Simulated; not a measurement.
Values are calculated unless marked as measured or tabulated.
Task: The table gives one normalised radial function P(r) = r R(r) of Sg in [Rn] 5f14 6d5 7s1 (r in bohr). Code: a radial shooting solver on a logarithmic mesh with Libxc functionals. Model: scalar-relativistic Kohn-Sham, B86b exchange with PBE correlation, spin-polarised, spherical densities, finite nucleus; open shells are filled with parallel spins first (spin-orbit coupling, left out, can overturn this in heavy ions); Fermi nuclear charge, rms radius 5.97 fm (estimated from 0.836 A^(1/3) + 0.57 fm).

r           P
0.001286   0.0420
0.001521   0.0451
0.0018     0.0480
0.002112   0.0506
0.002498   0.0528
0.002955   0.0544
0.003496   0.0550
0.004135   0.0542
0.004892   0.0518
0.00574    0.0476
0.006791   0.0408
0.008033   0.0311
0.009502   0.0185
0.01124    0.0029
0.0133    -0.0151
0.0156    -0.0335
0.01846   -0.0524
0.02184   -0.0683
0.02583   -0.0778
0.03056   -0.0773
0.03586   -0.0646
0.04242   -0.0372
0.05018    0.0029
0.05936    0.0489
0.07021    0.0894
0.08306    0.1096
0.09747    0.0979
0.1153     0.0484
0.1364    -0.0291
0.1613    -0.1073
0.1909    -0.1491
0.2258    -0.1243
0.2649    -0.0359
0.3134     0.0909
0.3708     0.1902
0.4386     0.2004
0.5188     0.0999
0.6088    -0.0657
0.7202    -0.2359
0.852     -0.3212
1.008     -0.2763
1.192     -0.1092
1.41       0.1298
1.655      0.3626
1.958      0.5549
2.316      0.6578
2.74       0.6622
3.241      0.5835
3.834      0.4549
4.499      0.3212
5.322      0.1981
6.295      0.1073
7.447      0.0500
8.809      0.0196
10.42      0.0063
12.23      0.0017
14.47      0.0003
17.11      0.0000

Which n and l does it have? It may be an empty orbital.

Result: n = 7, l = 0: the number of nodes gives n - l - 1 = 6, the rise at small r (about r^(l+1), flatter next to the nucleus through relativity) gives l, and the extent must fit the shell. The curve is that of 7s up; the table hardly tells the two spins apart. 7s up: eigenvalue -7.284 eV, 6 radial nodes at r = 0.0116, 0.0496, 0.129, 0.278, 0.574, 1.29 bohr, <r> = 2.98 bohr, 90 % of the charge inside 4.37 bohr.

Run time: the run behind this took 0.41 s (wall time) on one thread (processor not recorded).
